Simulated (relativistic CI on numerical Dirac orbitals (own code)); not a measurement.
# Pu⁵⁺: 6p photoemission

Computed with this model: Dirac-Coulomb-Breit CI, orbitals from a KLI potential per configuration, model QED (radiative potential, 1s self-energy scaled to tabulated hydrogen-like ionisation energies), multiplet model of photoemission in the sudden approximation, unscaled Slater integrals; configurations [Rn] 5f3 → [Xe] 4f14 5d10 5f3 6s2 6p5; 300 K; Lorentzian 0.8 eV and Gaussian 0.5 eV FWHM. Energies are those of the free ion, without screening or charge transfer. The energies are binding energies and can lie tens of eV above those of solids. S is read from ⟨S²⟩ = S(S + 1).

free ion: ground-state S = 1.39, centroid 81.23 eV. Peaks (eV, height): 76.7 (100), 89.5 (52), 91.3 (29), 92.4 (22).

Strongest unbroadened transitions for free ion:

| Energy (eV) | Relative strength |
| --- | --- |
| 75.36 | 61.4 |
| 75.74 | 57.8 |
| 76.28 | 48.8 |
| 76.68 | 92.1 |
| 76.97 | 41.9 |
| 77.18 | 25.4 |
| 77.21 | 16.4 |
| 77.77 | 3.1 |
| 77.90 | 3.3 |
| 78.70 | 6.1 |
| 79.50 | 8.4 |
| 79.95 | 2.1 |
| 89.45 | 100.0 |
| 91.05 | 1.5 |
| 91.32 | 45.5 |
| 92.31 | 19.1 |
| 92.69 | 17.1 |
| 93.19 | 1.5 |
